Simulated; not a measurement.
Consider the redistribution: `O[SiH](I)[SiH2]F` + `BNC=C` → `BN[SiH2]F` + `C=C[SiH](O)I`.

Computed with an electronic-structure code on PBE0-D4/def2-TZVP structures; ΔE is electronic, products minus reactants. CCSD(T)/CBS adds triple-zeta CCSD(T) − MP2 to the extrapolated MP2 energy (def2 sets, frozen cores). DFT in def2-TZVPP. def2 core potentials past Kr. For I outer-core shells are correlated without core-valence functions, which leaves a few kJ/mol of doubt a bond. Each species was taken in one conformer, which may not be the lowest.

Is it downhill or uphill in electronic energy at CCSD(T)/CBS, and by how much? (Best estimate.)

The calculation gave: Downhill: ΔE = -1.24 eV.

What do these levels give: ωB97X-V, B2PLYP, r2SCAN, CCSD/def2-TZVPP, HF/CBS(def2), MP2/CBS(def2)? (Best estimate.)

The program gave: ωB97X-V -1.15, B2PLYP -1.19, r2SCAN -1.09, CCSD/def2-TZVPP -1.26, HF/CBS(def2) -1.33, MP2/CBS(def2) -1.34 eV.

Largest T1 diagnostic among the species: 0.013.

From PBE to PBE0 (25 % exact exchange), in def2-TZVPP and without D4, ΔE moves by −0.11 eV.

Wall-clock times of runs on species here (9 to 10 atoms): PBE0-D4/def2-TZVPP single point (4 runs), 1.3 to 4.2 s each; CCSD(T)/def2-TZVPP single point (4 runs), 26 s to 4.1 min each. They ran on 2 to 4 threads of various AMD EPYC, Arm Neoverse and Intel Xeon processors. The hosts were shared with other jobs. The program was a development build.
